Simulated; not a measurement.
Task: All-electron atom: Np V in [Rn] 5f(5/2: 2, 7/2: 0) 7s1 (not the ground configuration). Method: Dirac Kohn-Sham, relativistic LDA (MacDonald-Vosko exchange, VWN5 correlation), spin-unpolarised, spherical densities, finite nucleus; Fermi nuclear charge, rms radius 5.7436 fm; computed with a radial shooting solver on a logarithmic mesh with Libxc functionals.

Spin-orbit splittings of the eigenvalues, e(l+1/2) - e(l-1/2), with zeta = 2 splitting/(2l+1) and mean radii in bohr:

| shell | occ. | splitting (eV) | zeta (eV) | <r> j=l-1/2 | <r> j=l+1/2 |
|---|---|---|---|---|---|
| 2p | 6 | 3974 | 2649 | 0.04518 | 0.05548 |
| 3p | 6 | 919.5 | 613.0 | 0.1364 | 0.1550 |
| 3d | 10 | ? | ? | 0.1334 | 0.1389 |
| 4p | 6 | 241.6 | 161.0 | 0.3136 | 0.3503 |
| 4d | 10 | 44.58 | 17.83 | 0.3461 | 0.3571 |
| 4f | 14 | 11.79 | 3.368 | 0.3448 | 0.3502 |
| 5p | 6 | 58.66 | 39.11 | 0.6789 | 0.7569 |
| 5d | 10 | 8.885 | 3.554 | 0.8407 | 0.8676 |
| 5f | 2 | 1.195 | 0.3414 | 1.216 | 1.239 |
| 6p | 6 | 11.26 | 7.505 | 1.529 | 1.716 |

Estimate the 3d splitting.

Result: 186.8 eV (zeta = 74.71 eV).

Timing: the run behind this took 0.58 s of wall time on one thread (processor not recorded).
